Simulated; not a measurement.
Reactions of `C[CH]([SiH3])[SnH3]`.

Computed with an electronic-structure code on PBE0-D4/def2-TZVP structures; ΔE is electronic, products minus reactants. CCSD(T)/CBS adds triple-zeta CCSD(T) − MP2 to the extrapolated MP2 energy (def2 sets, frozen cores). This one scheme is used for every species. Elements past krypton have def2 core potentials. For Sn outer-core shells are correlated without core-valence functions, which leaves a few kJ/mol of doubt a bond. One conformer a species, not always the lowest.

Problem. Order these by ΔE at CCSD(T)/CBS, lowest first. (Estimate.)
A. `C[CH]([SiH3])[SnH3]` + `N[SiH](O)F` → `N[SiH](F)[O][SnH3]` + `CC[SiH3]`
B. `C[CH]([SiH3])[SnH3]` + `C#CC[SiH3]` → `C#CC([SiH3])[SiH3]` + `C[CH2][SnH3]`
C. `C[CH]([SiH3])[SnH3]` + `N=CCF` → `FC/C=N\[SiH3]` + `C[CH2][SnH3]`
D. `C[CH]([SiH3])[SnH3]` + `COB(C)O` → `COB(C)O[SiH3]` + `C[CH2][SnH3]`
E. `C[CH]([SiH3])[SnH3]` + `CNBF` → `CNB(F)[SiH3]` + `C[CH2][SnH3]`
F. `C[CH]([SiH3])[SnH3]` + H₂O → `C[CH](O)[SnH3]` + SiH₄
G. `C[CH]([SiH3])[SnH3]` + `BO` → `BOC(C)[SiH3]` + `[SnH4]`
H. `C[CH]([SiH3])[SnH3]` + `N[SiH2]S` → `N[SiH2]S[SiH3]` + `C[CH2][SnH3]`

Solution. D (-0.89 eV), H (-0.64 eV), A (-0.55 eV), C (-0.22 eV), B (-0.03 eV), E (+0.27 eV), G (+0.82 eV), F (+1.03 eV).

Largest T1 diagnostic: 0.014, for `BO`.

Wall-clock times of runs on species here (3 to 15 atoms): PBE0-D4/def2-TZVP relaxation (21 runs), 0.8 s to 2 min each on 2 to 4 threads, plus one NVIDIA H100 GPU for 3 of the runs; PBE0-D4/def2-TZVP vibrational analysis (12 runs), 0.8 s to 2.1 min each on 2 to 4 threads. They ran on various AMD EPYC and Arm Neoverse processors (where recorded). Some hosts and some GPUs were shared, and the program was a development build.
